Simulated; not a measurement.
Values are calculated unless marked as measured or tabulated.
Polarisabilities and homonuclear dispersion coefficients (atomic units). Level of theory: scalar-relativistic Kohn-Sham, LDA (Slater exchange, Perdew-Wang correlation), spin-polarised, spherical densities, finite nucleus; open shells are filled with parallel spins first; Fermi nuclear charge, rms radius of each element as measured or else 0.836 A^(1/3) + 0.57 fm (a radial shooting solver on a logarithmic mesh with Libxc functionals). Response by self-consistent Sternheimer equations with the Hartree and adiabatic LDA kernel, the relativistic mass of each level held fixed and spin-orbit coupling left out. "Uncoupled" leaves out the induced potential. Quadrupole and octupole values are given only where no p, d or f shell is open.

species  configuration  alpha1 (bohr^3)  alpha1, uncoupled  alpha2 (bohr^5)  alpha3 (bohr^7)      C6     C8
Mg+           [Ne] 3s1            30.35              35.29            163.2             1694   124.8   4313
Al2+          [Ne] 3s1            12.49              14.72            37.10            213.3   32.20  632.6
Si3+          [Ne] 3s1            6.556              7.769            12.57            46.68   11.89  154.0
P4+           [Ne] 3s1            3.923              4.659            5.288            13.79   5.335  49.38
S5+           [Ne] 3s1            2.552              3.031            2.553            4.932   2.711  18.89
Cl6+          [Ne] 3s1            1.759              2.088            1.358            2.019   1.504  8.177
Ar7+          [Ne] 3s1            1.266              1.501           0.7764           0.9137  0.8913  3.886
K8+           [Ne] 3s1           0.9421              1.115           0.4696           0.4474  0.5559  1.986

Timing: 8 timed runs behind this took 0.36 to 0.39 s of wall time each (median 0.37 s), on one thread (processor not recorded).
